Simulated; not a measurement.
Reaction (redistribution): `NB(S)Br` + `CC[SiH](N)[SiH3]` → `CCB(N)S` + `N[SiH]([SiH3])Br`

Computed with an electronic-structure code on PBE0-D4/def2-TZVP structures; ΔE is electronic, products minus reactants. CCSD(T)/CBS is the MP2 limit (def2-TZVPP, def2-QZVPP) plus CCSD(T) − MP2 in def2-TZVPP, frozen cores. DFT in def2-TZVPP. B3LYP here is the variant with VWN-RPA as its local correlation; programs differ in this. For Br outer-core shells are correlated without core-valence functions, which leaves a few kJ/mol of doubt a bond. Scalar relativity is left out up to krypton. One conformer a species, not always the lowest.

| level | ΔE (kJ/mol) | difference from CCSD(T)/CBS |
| --- | --- | --- |
| PBE-D4 | -42.1 | 2.4 |
| r2SCAN-D4 | -44.9 | -0.4 |
| PBE0-D4 | -44.1 | 0.4 |
| B3LYP-D4 | -44.3 | 0.2 |
| ωB97X-V | -44.5 | 0.0 |
| ωB97M-V | -45.3 | -0.8 |
| B2PLYP | -44.2 | 0.3 |
| PBE | -43.3 | 1.2 |
| B3LYP | -46.2 | -1.7 |
| HF/def2-TZVPP | -51.6 | -7.1 |
| SCS-MP2/def2-TZVPP | -40.6 | 3.9 |
| CCSD(T)/def2-TZVPP | -40.5 | 4.0 |
| MP2/def2-QZVPP | -42.4 | 2.1 |
| HF/CBS(def2) | -52.4 | -7.9 |
| MP2/CBS(def2) | -43.9 | 0.6 |
| CCSD/CBS(def2) | -46.2 | -1.7 |
| CCSD(T)/CBS | -44.5 | 0 |

Largest T1 diagnostic among the species: 0.011.

In def2-TZVPP, CCSD(T) changes the Hartree–Fock value by +11.1 kJ/mol (the triples alone add +1.6 kJ/mol) and MP2 changes it by +11.8 kJ/mol.

CCSD(T)/CBS has its own doubt, a few kJ/mol and more with outer-core shells, so smaller differences from it don't rank the levels.

Wall-clock times of runs on species here (7 to 16 atoms): PBE-D4/def2-TZVPP single point (4 runs), 2.1 to 7 s each on 2 to 4 threads, plus one NVIDIA H100 GPU for one of the runs; PBE0-D4/def2-TZVP vibrational analysis (3 runs), 86 s to 3.4 min each on 2 to 4 threads, plus one NVIDIA H100 GPU for one of the runs. They ran on various AMD EPYC, Arm Neoverse and Intel Xeon processors. The hosts and some GPUs were shared with other jobs. The program was a development build.
